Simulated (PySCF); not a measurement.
C3H9ClOSi (SMILES CCO[SiH](C)Cl), singlet, at a GFN2-xTB geometry, atoms displaced at random by about 0.08 Å a coordinate.

Input for PySCF:
```python
from pyscf import gto, scf, dft

mol = gto.Mole()
mol.atom = '''
    Si   -0.909058    0.098262   -0.186328
    C    -1.607642   -1.555128    0.685116
    Cl   -1.116797    1.713831    0.717835
    O     0.741651    0.031794   -0.336762
    C     1.594755   -1.144014   -0.811485
    C     3.060031   -0.622427   -0.437753
    H    -1.602033    0.025884   -1.520290
    H    -2.561244   -1.390492    0.820958
    H    -1.176873   -1.538747    1.753768
    H    -1.422137   -2.279746    0.154940
    H     1.491798   -0.995970   -1.878787
    H     1.377804   -2.026703   -0.327081
    H     3.315331    0.238844   -0.981361
    H     3.786994   -1.373307   -0.993500
    H     3.051426   -0.671451    0.596930
'''
mol.basis = 'sto-3g'
mol.charge = 0
mol.spin = 0
mol.verbose = 4
mol.build()

mf = dft.RKS(mol)
mf.xc = 'b3lyp'
mf.kernel()
g = mf.nuc_grad_method()
grad = g.kernel()
```

### Question
What does this run give for the Mulliken (on the basis functions themselves) charges in atom order, HOMO-LUMO gap, total energy, HOMO energy, number of basis functions?

### Answer

```yaml
Mulliken (on the basis functions themselves) charges in atom order: Si1 0.88, C2 -0.45, Cl3 -0.34, O4 -0.37, C5 -0.07, C6 -0.22, H7 -0.13, H8 0.10, H9 0.07, H10 0.10, H11 0.09, H12 0.09, H13 0.10, H14 0.06, H15 0.10
HOMO-LUMO gap: 8.88 eV
total_energy: -933.769713 Ha
HOMO energy: -3.73 eV
number_of_basis_functions: 47
```
